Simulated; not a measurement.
The gradient vanishes at this geometry of B2Br4.

```xyz
6

B      0.0000     0.0000    -1.3569
B      0.0000     0.0000     1.3569
Br     0.0000     0.0000    -3.2543
Br     0.0000     0.0000     3.2543
Br     1.7463     0.0000     0.0000
Br    -1.7463     0.0000     0.0000
```
Charge 0, spin multiplicity 1.

Problem. Minimum or saddle, according to PBE0-D3(BJ)/def2-TZVP, restricted as run?

Solution. Saddle of order 4, 369i, 310i, 297i, 253i cm⁻¹. Modes (cm⁻¹): 369i, 310i, 297i, 253i, 37, 43, 172, 186, 214, 515, 628, 829. The lowest imaginary mode moves mainly B1, B2. Stepping along it and relaxing lowers the energy by 21.0 kcal/mol: the network is kept, and the end is three-dimensional, 6 bonds (2 B with 3 neighbours, 2 Br with 1 neighbour, 2 Br with 2 neighbours) (that point against this one: B–Br 1.90/2.08 against 1.90/2.21 Å; sorted bond angles differing by up to 9°; B–Br–B–Br torsions 17/146° against 0/180°), and the point group is then C2v (first-order saddle, 418i cm⁻¹). Further pushes lead 120.0 kcal/mol lower still, to a very flat minimum (lowest mode 20 cm⁻¹; three-dimensional, 5 bonds (2 B with 3 neighbours, 4 Br with 1 neighbour) BrB(Br)B(Br)Br; D2d). The finite-difference Hessian keeps the D3 coordination weights fixed.
